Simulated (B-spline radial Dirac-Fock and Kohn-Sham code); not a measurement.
**The free radium atom: differential elastic cross section for electrons at 1.5 keV**

Model: relativistic (Dirac) partial waves in the static field of the Dirac-Fock atom with Furness-McCarthy exchange, without polarisation or absorption potentials. Program: a B-spline atomic structure program.

```
θ (°)  dσ/dΩ (Å²/sr)  Sherman function
    0            175             0.000
    1            156             0.000
    2            114             0.000
    3           73.6             0.000
    5           29.0             0.000
    7           13.1            -0.001
   10           4.92            -0.001
   15           1.49             0.002
   20          0.666             0.010
   25          0.363             0.019
   30          0.225             0.016
   40         0.0998            -0.039
   50         0.0521            -0.092
   60         0.0398             0.015
   70         0.0357             0.153
   80         0.0223             0.224
   90        0.00648             0.047
  100        0.00963            -0.399
  110         0.0329            -0.121
  120         0.0471            -0.019
  130         0.0292             0.048
  140        0.00270            -0.018
  150         0.0243            -0.180
  160          0.120            -0.062
  170          0.240            -0.024
  180          0.295             0.000
```

Question: What integrated cross sections go with this distribution?

Answer: The total elastic cross section is 3.66 Å², the first transport cross section 0.530 Å² and the second, weighted with (3/2) sin²θ, 0.505 Å². The mean deflection is ⟨1 − cos θ⟩ = 0.145, and 6.2 % of the collisions scatter beyond 90°.

On this grid of angles the cross section has minima near 90°, 140°, from interference among the few low partial waves with large phase shifts.

Values without a named source are computed, but for edge energies of neutral atoms, which are taken from tables.
